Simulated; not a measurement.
Reactions of F$_{2}$H$_{3}$InSi, SMILES `[F][In]([F])[SiH3]`.

Isolated molecules relaxed with PBE0-D4/def2-TZVP; ΔE leaves out vibrations. CCSD(T)/CBS adds triple-zeta CCSD(T) − MP2 to the extrapolated MP2 energy (def2 sets, frozen cores). This one scheme is used for every species. def2 core potentials past Kr. For Br, In, Mo outer-core shells are correlated without core-valence functions, which leaves a few kJ/mol of doubt a bond. Scalar relativity is left out up to krypton. Each species was taken in one conformer, which may not be the lowest.

**Question.** Order these by ΔE at CCSD(T)/CBS, lowest first. (Estimate.)
A. `[F][In]([F])[SiH3]` + CH₃OH → `O[CH2][In]([F])[SiH3]` + H–F
B. `[F][In]([F])[SiH3]` + `F[SiH2]P` → `F[SiH2]P[SiH3]` + `[F][InH][F]`
C. `[F][In]([F])[SiH3]` + HBr → `[F][In]([F])[Br]` + SiH₄
D. `[F][In]([F])[SiH3]` + CH₃NH₂ → `C[NH][In]([F])[F]` + SiH₄
E. `[F][In]([F])[SiH3]` + `N[SiH](O)Cl` → `N[SiH](Cl)O[SiH3]` + `[F][InH][F]`
F. `[F][In]([F])[SiH3]` + `CC(F)Br` → `[CH3][In]([F])[SiH3]` + `FC(F)Br`
G. `[F][In]([F])[SiH3]` + `[CH3][Mo](=[NH])(=[NH])[Cl]` → `[CH3][In]([F])[SiH3]` + `[NH]=[Mo](=[NH])([F])[Cl]`
H. `[F][In]([F])[SiH3]` + CH₄ → `[CH3][In]([F])[SiH3]` + H–F

**Answer.** C (-0.66 eV), E (-0.57 eV), G (-0.30 eV), B (+0.20 eV), D (+0.50 eV), H (+0.87 eV), A (+1.05 eV), F (+1.24 eV).

Largest T1 diagnostic: 0.021, for `[CH3][Mo](=[NH])(=[NH])[Cl]`.

Wall times of runs on species here: PBE0-D4/def2-TZVP vibrational analysis (19 runs), 1.2 s to 3.6 min each. They ran on 2 to 4 threads of various AMD EPYC, Arm Neoverse and Intel Xeon processors (where recorded), plus one NVIDIA H100 GPU for one of the runs. Some shared hosts and GPUs; development build.
